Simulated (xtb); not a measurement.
C₄H₁₂N₂Sb (SMILES C[N](C)[Sb][N](C)C), doublet, geometry from GFN2-xTB (the spin is typed, not shown lowest). Base run: xtb with GFN0-xTB.

xtb was given this input:
```
$ xtb mol.xyz --gfn 0 --uhf 1 --json

# file mol.xyz
19

Sb     0.23764680    -0.09261147     0.77843802
N     -0.52305611     1.56822298    -0.16899013
C     -0.73621053     1.60312201    -1.58608888
C     -0.18680246     2.84829050     0.38618458
H     -1.57698239     2.26545250    -1.81429636
H      0.14248226     1.97216852    -2.13270682
H     -0.97408735     0.59766838    -1.92268459
H      0.72834947     3.26937282    -0.05140883
H     -1.00165608     3.55544295     0.20457249
H     -0.04366713     2.75342243     1.46142684
N     -0.20021421    -1.32754175    -0.84810534
C     -0.78307819    -2.59928286    -0.49728625
C      0.87981648    -1.50517900    -1.79027345
H     -1.21864367    -3.05064239    -1.39312358
H     -0.05339321    -3.31042188    -0.08556942
H     -1.57529242    -2.44540605     0.23285111
H      1.65872818    -2.18868820    -1.42397002
H      0.48088329    -1.92113436    -2.72027085
H      1.33383221    -0.54052244    -2.01070625
```

Variants of this job, named by their change:

```
change        ΔE vs base (kcal/mol)
------------  ---------------------
base                          0.000
etemp = 10                    0.000
file = coord                  0.000
acc = 30                      0.000
acc = 0.0001                  0.000
```
